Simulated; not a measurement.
CH$_{6}$Cl$_{2}$Si$_{2}$ (`C[Si]([SiH3])(Cl)Cl`). Total charge 0; spin multiplicity 1.

Z-matrix (Å, degrees):
```
C
Si 1 1.854
H 1 1.092 2 110.1
H 1 1.092 2 110.2 3 119.9
H 1 1.092 2 110.2 3 -119.9
Si 2 2.337 1 115.8 3 180.0
Cl 2 2.061 1 108.5 3 -58.6
Cl 2 2.061 1 108.5 3 58.6
H 6 1.485 2 109.2 1 179.9
H 6 1.487 2 109.5 1 -59.9
H 6 1.487 2 109.5 1 59.8
```

(1) Give the diagnostics of a CCSD(T)/def2-TZVPP run (frozen core). (Best estimate.)

Results:

(1) The program gave: T1 = 0.0104, largest single amplitude 0.016, largest double 0.022, (T) share of the correlation energy 4.0 %, 8 CCSD cycles. The RHF solution is stable towards an unrestricted one. T1 lies under the customary mark of 0.02 for closed shells.
